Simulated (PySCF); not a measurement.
## Po⁷⁸⁺ (polonium, charge +78) across methods

[He] 2s2 2p2, high-spin 3P determinant. Computed with PySCF 2.14 in an uncontracted even-tempered set (17 s from 62 bohr⁻², ratio 2.2; 10 p from 80 bohr⁻², ratio 2.2; 5 d from 290 bohr⁻², ratio 2.4; 5 f from 440 bohr⁻², ratio 2.4; 4 g from 660 bohr⁻², ratio 2.4), with the non-relativistic Hamiltonian (point nucleus).

```csv
method,E (hartree),mean ε 2s α (eV),mean ε 2s β (eV),mean ε 2p α (eV),Σ⟨r²⟩ (bohr²),⟨S²⟩
UHF,-10313.06413,-22171.2,-22038.9,-21918.6,0.02249,2.000
PBE0,-10312.68,-22032.2,-21948.5,-21781.6,0.02249,2.000
M06-L,-10313.29,-22005.8,-21928.5,-21756.1,0.02248,2.000
r2SCAN,-10313.08,-22007.9,-21925.1,-21757.7,0.02249,2.000
PBE,-10312.49,-21985.5,-21917.7,-21735.6,0.02249,2.000
M06,-10312.69,-22034.4,-21950.9,-21783.0,0.02249,2.000
LDA,-10304.42,-21974.1,-21904.7,-21725.1,0.02251,2.000
```

A non-relativistic calculation at this Z misses sizeable relativistic shifts. Spin-orbit coupling is strong in this species (close to jj coupling), so the high-spin LS determinant is a model state, not a physical level.
